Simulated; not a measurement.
Harmonic frequencies (cm⁻¹) at PBE0-D4/def2-TZVP from the program: 79, 147, 156, 262, 389, 490, 612, 650, 723, 738, 769, 846, 943, 965, 971, 1025, 1083, 1253, 1340, 1456, 1474, 2260, 2281, 3057, 3115, 3147, 3159.

Each molecule was computed in one conformer, which needn't be the lowest.

Q: Which molecule is it?
A. `OC1(S)C[SiH2]1`
B. `CSC1O[SiH2]1`
C. `C=C(O)S[SiH3]`
D. `CC(=S)[SiH2]O`

A: B.

Wall times of runs on species here: PBE0-D4/def2-TZVP vibrational analysis (4 runs), 2 to 3.1 min each. They ran on 4 threads of Arm Neoverse V2 or Intel Xeon 6975P-C. Shared hosts; development build.
